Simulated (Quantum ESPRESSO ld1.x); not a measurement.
Results of a calculation; reference values are marked as such.
Q: These are the eigenvalues of the occupied orbitals of an atom or ion with whole-number occupations (eV). Code: ld1.x of Quantum ESPRESSO 7.5. Model: Dirac Kohn-Sham, revPBE, spin-unpolarised, spherical densities, point nucleus.

orbital  eigenvalue
1s1/2       -115860
2s1/2      -21655.3
2p1/2      -20875.1
2p3/2      -17045.4
3s1/2      -5482.82
3p1/2      -5129.78
3p3/2      -4247.31
3d3/2      -3691.33
3d5/2      -3512.41
4s1/2      -1413.74
4p1/2      -1254.96
4p3/2      -1024.93
4d3/2      -772.946
4d5/2      -730.667
4f5/2      -399.613
4f7/2      -388.600
5s1/2      -331.276
5p1/2      -269.798
5p3/2      -215.482
5d3/2      -125.781
5d5/2      -117.733
6s1/2      -70.0912
6p1/2      -52.2436
6p3/2      -43.0920
5f5/2      -25.9587
5f7/2      -25.0836

Which element is it, and in what charge state? The configuration may be excited. Open shells, if any, are shared by 2j + 1.

A: Z = 92, uranium, charge +3: U3+ in [Rn] 5f3. The list shows which subshells hold electrons but not how many an open one holds; the 1s level, -4257.8 hartree, gives Z - s = 92.3 by -(Z - s)^2/2, which with screening and relativity narrows Z to a few neighbours, and the depths of the outer levels then fix element, charge and occupations together.

Run time: the calculation behind this took 2 s of wall time on one thread (processor not recorded).
